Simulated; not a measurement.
The numbers below are computed, except where a source is named.
Al2+, configuration [He] 2s2 2p5 3s1 3p1 (not the ground configuration). Level of theory: scalar-relativistic Kohn-Sham, PW91, spin-unpolarised, spherical densities, finite nucleus; Fermi nuclear charge, rms radius 3.061 fm (a radial shooting solver on a logarithmic mesh with Libxc functionals).

Local quantities along the radius. ELF = 1/(1 + alpha^2) is the electron localisation function; alpha = (tau - tau_W)/tau_unif compares the Pauli kinetic energy density with that of the uniform gas; 4 pi r^2 rho is in e/bohr. tau is taken from the large components.

r (bohr)    ELF     alpha  4 pi r^2 rho
0.007019  1.000  0.008046        0.7456
0.008923  1.000  0.008565         1.144
0.01134   1.000  0.009301         1.733
0.01454   1.000   0.01039         2.612
0.01848   1.000   0.01195         3.803
0.02349   1.000   0.01429         5.384
0.02986   1.000   0.01797         7.362
0.03796   0.999   0.02409         9.631
0.04826   0.999   0.03503         11.92
0.06135   0.997   0.05638         13.76
0.07799   0.990    0.1028         14.59
0.09915   0.956    0.2158         14.00
0.126     0.791    0.5139         12.08
0.1602    0.399     1.228         9.718
0.2053    0.188     2.075         8.259
0.261     0.268     1.653         8.718
0.3318    0.578    0.8549         10.50
0.4218    0.798    0.5034         11.79
0.5363    0.858    0.4063         10.91
0.6817    0.825    0.4612         7.867
0.8667    0.572    0.8654         4.323
1.102     0.122     2.688         2.014
1.401     0.075     3.505         1.256
1.78      0.407     1.207         1.182
2.282     0.675    0.6939        0.9453
2.9       0.528    0.9458        0.4961
3.687     0.198     2.013        0.1593
4.687     0.027     5.983       0.03030
5.959     0.001     28.55      0.002674

On this mesh the ELF has minima near r = 0.21, 1.2 bohr, which separate the shells, and maxima near 0.54 (0.86), 2.3 (0.67).

Time and hardware: the calculation behind this took 0.06 s of wall time on one thread of Arm Neoverse V2. The host was shared with other jobs, which can slow a run.
